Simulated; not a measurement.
**Ligand exchange: SiH(CH3)(OH)2 + InH2(OH) → Si(CH3)(OH)3 + InH3**

Species: SiH(CH3)(OH)2, singlet; InH2(OH), singlet; Si(CH3)(OH)3, singlet; InH3 `[InH3]`, singlet. The partners trade H for OH: Si–H and In–OH bonds give way to Si–OH and In–H.

Shapes, held fixed at every level: PBE0-D4/def2-TZVP. Flexible molecules stand in one conformer, not always the lowest. Programs: an electronic-structure code. The zero-point and thermal change to 298 K, harmonic and unscaled (PBE0-D4/def2-TZVP), is -4.3 kJ/mol.

Problem. Estimate ΔH(298 K) of this reaction.

Solution. The highest level, CCSD(T)/def2-TZVPP, gives ΔH(298 K) = -83.1 kJ/mol; the levels span -98.3 to -72.3. The column of differences is taken from that level and isn't an error. No measured value is set beside it here. For atoms past krypton def2 sets carry core potentials with scalar relativity. Correlated rows may include outer-core shells of In, which these sets cover unevenly. Core time is wall time times threads, on shared x86 and Arm servers, and rough.

| level | kind | ΔH(298 K) (kJ/mol) | less CCSD(T)/def2-TZVPP | core time (sum over the molecules) |
| --- | --- | --- | --- | --- |
| HF/def2-SVP | Hartree–Fock | -98.3 | -15.2 | – |
| PBE-D4/def2-TZVPP | GGA | -72.3 | +10.8 | 13 s |
| BHLYP-D4/def2-TZVPP | global hybrid | -93.4 | -10.3 | 15 s |
| PBE0-D4/def2-TZVPP | global hybrid | -85.1 | -2.0 | 14 s |
| B2PLYP/def2-TZVPP | double hybrid | -77.7 | +5.4 | 26 s |
| MP2/def2-TZVPP | perturbation theory | -79.3 | +3.8 | – |
| CCSD(T)/def2-TZVPP | coupled cluster or CI | -83.1 | 0.0 | 5.7 min |

Time and hardware: 28 timed runs behind this (inputs of 4 to 11 atoms) took 0.6 s to 1.9 min of wall time each (median 2 s), on 2 to 4 threads of AMD EPYC 7R13 (where recorded). For example: PBE-D4/def2-TZVPP single point (4 runs), 1 to 2 s each; PBE0-D4/def2-TZVP vibrational analysis (4 runs), 24 s to 1.9 min each. This isn't a like-for-like benchmark. Some hosts were shared, and the program was a development build.
